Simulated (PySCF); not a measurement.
Isomers of C5H3N3S, mass 137.005 u with the commonest isotopes. Theory: PBE0/def2-SVPD in PySCF (dipole) on a GFN2-xTB geometry, gas phase. One conformer each, none proved a minimum here; rigid rotors.

Problem. Order these by rotational constant A, largest first.
A. `[N:1]#[C:2]/[CH:3]=[CH:4]\[c:5]1[cH:6][n:7][s:8][n:9]1` with C3–C4–C5–C6 0°
B. `[CH2:1]=[CH:2][c:3]1[n:4][s:5][n:6][c:7]1[C:8]#[N:9]` with C1–C2–C3–N4 0°
C. `[H]/N=C\C#CC1=NSC=N1`
D. `[H]/[N:4]=[C:3](\[C:2]#[N:1])[c:5]1[cH:6][n:7][cH:8][s:9]1` with C2–C3–C5–C6 0°

Solution. C (6055 MHz), A (3918 MHz), D (3033 MHz), B (1723 MHz).

Problem. Order these by dipole moment, smallest first.
A. `[N:1]#[C:2]/[CH:3]=[CH:4]\[c:5]1[cH:6][n:7][s:8][n:9]1` with C3–C4–C5–C6 0°
B. `[H]/[N:4]=[C:3](\[C:2]#[N:1])[c:5]1[cH:6][n:7][cH:8][s:9]1` with C2–C3–C5–C6 0°
C. `[H]/N=C\C#Cc1ncsn1`
D. `[CH2:1]=[CH:2][c:3]1[n:4][s:5][n:6][c:7]1[C:8]#[N:9]` with C1–C2–C3–N4 0°

Solution. B (2.45 D), A (3.23 D), D (3.41 D), C (3.78 D).

Problem. Order these by rotational constant B, largest first.
A. `[H]/[N:4]=[C:3](\[C:2]#[N:1])[c:5]1[cH:6][n:7][cH:8][s:9]1` with C2–C3–C5–C6 0°
B. `[H]/N=C\C#Cc1ncsn1`
C. `[CH2:1]=[CH:2][c:3]1[n:4][s:5][n:6][c:7]1[C:8]#[N:9]` with C1–C2–C3–N4 0°
D. `[N:1]#[C:2]/[CH:3]=[CH:4]\[c:5]1[cH:6][n:7][s:8][n:9]1` with C3–C4–C5–C6 0°

Solution. C (1550 MHz), A (1080 MHz), D (880.9 MHz), B (583.5 MHz).

```tsv
SMILES	point group	Ia (u·Å²)	Ib (u·Å²)	Ic (u·Å²)	κ	μa (D)	μb (D)	μc (D)
[H]/N=C(\C#N)c1cncs1	Cs	166.61	467.90	634.51	-0.75	1.81	1.65	0.00
[H]/N=C\C#Cc1ncsn1	Cs	83.46	866.15	949.61	-0.98	3.72	0.67	0.00
N#C/C=C\c1cnsn1	Cs	128.99	573.70	702.69	-0.90	0.72	3.15	0.00
C=Cc1nsnc1C#N	Cs	293.26	326.06	619.32	0.62	2.26	2.55	0.00
```

Run times: 4 timed runs behind this (TDDFT PBE0/def2-SVPD; inputs of 12 atoms) needed 24 to 90 s of wall time each, on one thread of various Arm Neoverse and Intel Xeon processors. The hosts were shared with other jobs.
